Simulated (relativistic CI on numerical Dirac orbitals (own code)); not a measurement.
What each ingredient does to the levels of Cm59+

Base calculation: Dirac-Coulomb-Breit CI, orbitals from a KLI potential per configuration, QED by a radiative potential, unscaled Slater integrals.

CI space (outside the closed core [Ar] 3d10): 4s²4p⁶4d, 4s²4p⁶4f, 4s²4p⁵4d², 4s²4p⁵4d4f, 4s4p⁶4d², 4s4p⁶4d4f, 4s²4p⁶5s, 4s²4p⁶5p, 4s²4p⁶5d, 4s²4p⁵4d5s, 4p⁶4d²4f, 4s²4p⁶5f, 4s4p⁶4f5s, 4s²4p⁵4d5p, 4s²4p⁶5g, 4s²4p⁵4d5d, 4s4p⁶4d5s, 4p⁶4d³, 4p⁵4d⁴, 4p⁵4d³4f, 4p⁶4d4f², 4p⁶4f³, 4p⁵4d²4f², 4p⁵4d4f³, 4p⁶4f²5s, 4s4p⁶4f², 4s4p⁵4f³, 4s4p⁶4f5p, 4s4p⁵4f²5p, 4p⁶4f²5p. Double excitations out of closed p, d and f shells are left out; levels of such configurations are missing from the list, as are those of other unlisted configurations, and high levels can miss mixing partners. These lack a partner that the ground configuration has and come out too high: 4s²4p⁵4d5s, 4s²4p⁵4d5p, 4s²4p⁵4d5d, 4s²4p⁶5d, 4s²4p⁶5f.

Variants: (1) P86 correlation estimate; (2) Breit term removed. Shifts of the energy above 4s²4p⁶4d ²D3/2, in eV, for the lowest level and the first level of each name with at least 55 % of one term (blank where a level changes its place among those of its configuration and J or its character, or is not in the variant):

| Level | Base | Δ(1) | Δ(2) |
| --- | --- | --- | --- |
| 4s²4p⁶4d ²D3/2 | 0.000 | 0.000 | 0.000 |
| 4s²4p⁶4d ²D5/2 | 75.557 | 0.000 | +1.289 |
| 4s²4p⁵4d² ⁴D°1/2 | 238.375 | +0.239 | +0.792 |
| 4s²4p⁵4d² ⁴G°9/2 | 311.057 | +0.240 | +2.349 |
| 4s²4p⁵4d² ²H°11/2 | 317.731 | +0.240 | +2.630 |
| 4s²4p⁵4d² ²G°9/2 | 329.570 | +0.239 | +2.382 |
| 4s²4p⁵4d² ²P°1/2 | 356.528 | +0.240 | +2.024 |
| 4s²4p⁶4f ²F°7/2 | 378.150 | +1.413 | +3.099 |
| 4s²4p⁶4f ²F°5/2 | 383.004 | +1.363 | +2.183 |
| 4s²4p⁵4d² ⁴G°11/2 | 386.148 | +0.240 | +3.747 |
| 4s²4p⁵4d4f ⁴G5/2 | 583.216 | +2.285 | +2.900 |
| 4s²4p⁵4d4f ⁴D1/2 | 598.036 | +2.284 | +2.847 |

At this charge energies of transitions that change n are usually good to better than 1 %, and those within a shell (Δn = 0) to a few per cent.

Ionisation energy from the two ground configurations alone: base 3758.08 eV; P86 correlation estimate 3760.07 eV; Breit term removed 3761.6 eV. The NIST ASD value (theoretical) is 3758 eV.

LS names give the leading component of a level, which can be under half, so a name can repeat, a term be missing and a line seem to break the LS rules.

Timing: 3 timed runs behind this needed 14 to 16 s of wall time each, on one thread of Arm Neoverse V1. The hosts were shared, so the times are rough.
